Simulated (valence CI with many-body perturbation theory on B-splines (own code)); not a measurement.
Th LXXXVI: calculated level list

Level of theory: configuration interaction combined with many-body perturbation theory (CI+MBPT): three valence electrons over a frozen Dirac-Fock core [He], a basis of 11 s, 11 p, 10 d, 8 f, 5 g, 2 h functions for each j, with the one-electron correlation potential Σ1 (screened to all orders), the two-electron term Σ2, the three-electron term Σ3, Breit, model QED; selected single and double excitations, second order for the rest, scaled by the run's own slope (own B-spline code, finite nucleus).

The last digits are not significant, and no measured levels were compared; by estimate large intervals hold to a few tenths of a per cent, small ones and those within an open d or f shell to about a per cent.

Levels 46 to 90 of 210, with energies above the lowest level, (2s^2 2p1/2) J=1/2. "Leading %" is the weight of the configuration and term that name the level; weights of strongly mixed levels are sums over their largest components and can fall short. In the jj column 3d3/2^4 stands for four electrons in 3d with j = 3/2. Lifetimes count E1, E2, E3, M1 and M2 decay at the calculated energies, and are blank where another channel may lead or the interval is too uncertain; long ones can be off by a factor of two.

| No. | Configuration | Term | J | E (Ry) | Leading % | Leading jj | g | Lifetime |
| --- | --- | --- | --- | --- | --- | --- | --- | --- |
| 46 | 2s.2p.3s | 2P° | 1/2 | 1553.9 | 90 | 2s 2p3/2 3s (100 %) | 0.820 | 922 as |
| 47 | 2s.2p.3p | 2D | 5/2 | 1554.4 | 44 | 2s 2p3/2 3p1/2 (100 %) | 1.280 | 849 as |
| 48 | 2s.2p.3p | 4P | 3/2 | 1554.5 | 45 | 2s 2p3/2 3p1/2 (100 %) | 1.599 | 2.18 fs |
| 49 | 2s.2p.3s | 2P° | 3/2 | 1554.8 | 82 | 2s 2p3/2 3s (100 %) | 1.360 | 1.78 fs |
| 50 | 2s.2p.3p | 2P | 1/2 | 1563.0 | 46 | 2s 2p3/2 3p1/2 (99 %) | 1.260 | 791 as |
| 51 | 2s.2p.3p | 2D | 3/2 | 1563.0 | 60 | 2s 2p3/2 3p1/2 (99 %) | 0.952 | 1.20 fs |
| 52 | 2p2.3s | 4P | 3/2 | 1574.2 | 88 | 2p1/2 2p3/2 3s (100 %) | 1.633 | 2.10 fs |
| 53 | 2p2.3s | 2P | 1/2 | 1575.2 | 66 | 2p1/2 2p3/2 3s (99 %) | 1.276 | 1.04 fs |
| 54 | 2p2.3s | 2D | 5/2 | 1575.5 | 66 | 2p1/2 2p3/2 3s (100 %) | 1.281 | 1.91 fs |
| 55 | 2p2.3s | 2D | 3/2 | 1576.3 | 64 | 2p1/2 2p3/2 3s (100 %) | 0.925 | 1.09 fs |
| 56 | 2p2.3p | 4P° | 1/2 | 1580.7 | 49 | 2p1/2 2p3/2 3p1/2 (100 %) | 1.718 | 511 as |
| 57 | 2p2.3p | 4D° | 3/2 | 1581.1 | 54 | 2p1/2 2p3/2 3p1/2 (100 %) | 1.103 | 510 as |
| 58 | 2p2.3p | 2F° | 5/2 | 1582.0 | 51 | 2p1/2 2p3/2 3p1/2 (100 %) | 1.015 | 511 as |
| 59 | 2p2.3p | 2P° | 3/2 | 1587.1 | 44 | 2p1/2 2p3/2 3p1/2 (99 %) | 1.279 | 533 as |
| 60 | 2s.2p.3p | 4D | 7/2 | 1632.0 | 100 | 2s 2p3/2 3p3/2 (100 %) | 1.384 | 44.9 fs |
| 61 | 2s.2p.3p | 2P | 3/2 | 1633.1 | 55 | 2s 2p3/2 3p3/2 (100 %) | 1.456 | 1.29 fs |
| 62 | 2s.2p.3p | 4P | 5/2 | 1634.9 | 53 | 2s 2p3/2 3p3/2 (100 %) | 1.372 | 1.40 fs |
| 63 | 2s.2p.3p | 2S | 1/2 | 1635.4 | 47 | 2s 2p3/2 3p3/2 (100 %) | 1.314 | 773 as |
| 64 | 2s.2p.3d | 4D° | 5/2 | 1638.7 | 43 | 2s 2p3/2 3d3/2 (100 %) | 1.196 | 247 as |
| 65 | 2s.2p.3d | 4D° | 3/2 | 1639.3 | 43 | 2s 2p3/2 3d3/2 (100 %) | 1.288 | 226 as |
| 66 | 2s.2p.3d | 2F° | 7/2 | 1639.4 | 46 | 2s 2p3/2 3d3/2 (99 %) | 1.168 | 263 as |
| 67 | 2s.2p.3d | 4P° | 1/2 | 1640.0 | 81 | 2s 2p3/2 3d3/2 (100 %) | 2.092 | 252 as |
| 68 | 2s.2p.3p | 2D | 5/2 | 1641.5 | 71 | 2s 2p3/2 3p3/2 (100 %) | 1.245 | 1.50 fs |
| 69 | 2s.2p.3p | 2P | 3/2 | 1643.3 | 57 | 2s 2p3/2 3p3/2 (100 %) | 1.213 | 1.65 fs |
| 70 | 2s.2p.3p | 2S | 1/2 | 1643.7 | 59 | 2s 2p3/2 3p3/2 (100 %) | 1.708 | 7.95 fs |
| 71 | 2s.2p.3d | 2D° | 3/2 | 1647.5 | 62 | 2s 2p3/2 3d3/2 (98 %) | 0.888 | 232 as |
| 72 | 2s.2p.3d | 2F° | 5/2 | 1647.8 | 68 | 2s 2p3/2 3d3/2 (100 %) | 0.911 | 256 as |
| 73 | 2s.2p.3d | 2P° | 1/2 | 1648.8 | 72 | 2s 2p3/2 3d3/2 (99 %) | 0.595 | 221 as |
| 74 | 2s.2p.3d | 4F° | 9/2 | 1656.7 | 100 | 2s 2p3/2 3d5/2 (100 %) | 1.294 | 829 fs |
| 75 | 2s.2p.3d | 2D° | 5/2 | 1658.9 | 39 | 2s 2p3/2 3d5/2 (95 %) | 1.291 | 319 as |
| 76 | 2s.2p.3d | 4D° | 7/2 | 1659.3 | 50 | 2s 2p3/2 3d5/2 (92 %) | 1.257 | 226 as |
| 77 | 2s.2p.3d | 2D° | 3/2 | 1659.9 | 30 | 2s 2p3/2 3d5/2 (74 %) | 1.145 | 396 as |
| 78 | 2p2.3p | 4P° | 1/2 | 1660.8 | 23 | 2p1/2 2p3/2 3p3/2 (76 %) | 1.344 | 624 as |
| 79 | 2p2.3p | 4D° | 5/2 | 1660.9 | 48 | 2p1/2 2p3/2 3p3/2 (96 %) | 1.392 | 984 as |
| 80 | 2p2.3p | 2F° | 7/2 | 1661.9 | 60 | 2p1/2 2p3/2 3p3/2 (89 %) | 1.206 | 677 as |
| 81 | 2p2.3p | 2D° | 3/2 | 1662.2 | 39 | 2p1/2 2p3/2 3p3/2 (76 %) | 1.100 | 631 as |
| 82 | 2s.2p.3d | 2P° | 1/2 | 1662.5 | 60 | 2s 2p3/2 3d5/2 (74 %) | 1.000 | 317 as |
| 83 | 2p2.3p | 4S° | 3/2 | 1664.2 | 35 | 2p1/2 2p3/2 3p3/2 (99 %) | 1.419 | 987 as |
| 84 | 2p2.3p | 2D° | 5/2 | 1664.8 | 64 | 2p1/2 2p3/2 3p3/2 (94 %) | 1.161 | 941 as |
| 85 | 2p2.3d | 4F | 5/2 | 1666.3 | 51 | 2p1/2 2p3/2 3d3/2 (100 %) | 0.936 | 1.83 fs |
| 86 | 2p2.3d | 4F | 3/2 | 1666.4 | 43 | 2p1/2 2p3/2 3d3/2 (100 %) | 0.910 | 714 as |
| 87 | 2s.2p.3d | 2F° | 7/2 | 1666.7 | 71 | 2s 2p3/2 3d5/2 (96 %) | 1.160 | 934 as |
| 88 | 2p2.3d | 4D | 1/2 | 1667.2 | 78 | 2p1/2 2p3/2 3d3/2 (100 %) | 0.270 | 1.18 fs |
| 89 | 2p2.3p | 2P° | 1/2 | 1667.3 | 85 | 2p1/2 2p3/2 3p3/2 (97 %) | 0.589 | 1.01 fs |
| 90 | 2p2.3d | 2G | 7/2 | 1667.5 | 57 | 2p1/2 2p3/2 3d3/2 (100 %) | 0.973 | 4.11 fs |

The run behind this took 94 s of wall time on one thread of Arm Neoverse V1. The host was shared, so the time is rough.
